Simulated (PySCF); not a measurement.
CH3N2S (SMILES [NH]C(N)=S), doublet, at a GFN2-xTB geometry; PySCF with PBE0/6-31G*.

A correct input:

PySCF was given this input:
```python
from pyscf import gto, scf, dft

mol = gto.Mole()
mol.atom = '''
    N     0.926540   -0.935804    0.872501
    C    -0.029205   -0.357232    0.268196
    N    -1.297675   -0.776740    0.374054
    S     0.278330    1.035925   -0.744927
    H     1.857206   -0.566127    0.747514
    H    -1.502357   -1.574730    0.949530
    H    -2.034963   -0.302743   -0.113281
'''
mol.basis = '6-31g*'
mol.charge = 0
mol.spin = 1
mol.verbose = 4
mol.build()

mf = dft.UKS(mol)
mf.xc = 'pbe0'
mf.kernel()
```

It converges to -547.22236 Eh.

Edit:
```diff
 mf = dft.UKS(mol)
-mf.xc = 'pbe0'
+mf = mf.define_xc_('0.25*HF + 0.75*PBE, PBE', xctype='GGA')
 mf.kernel()
```

**Question.** What happens when this is run?

**Answer.** The hybrid was given through define_xc_ with an HF term. The run ends without an error, but the exact-exchange term is dropped: -536.15136 Eh against -547.22236 Eh for the correct input.

Edit:
```diff
 mf = dft.UKS(mol)
-mf.xc = 'pbe0'
+mf.xc = '0.25*HF + PBE, PBE'
 mf.kernel()
```

**Question.** Predict the outcome of the edited job.

**Answer.** The exchange weights add up to more than one. The run ends without an error, but with the wrong result: -558.35425 Eh against -547.22236 Eh for the correct input (-11.13 Eh). The sign is the functional in use: 0.25*HF + PBE, PBE in place of pbe0. <S^2> hardly moves (0.756 against 0.755) and gives no warning.
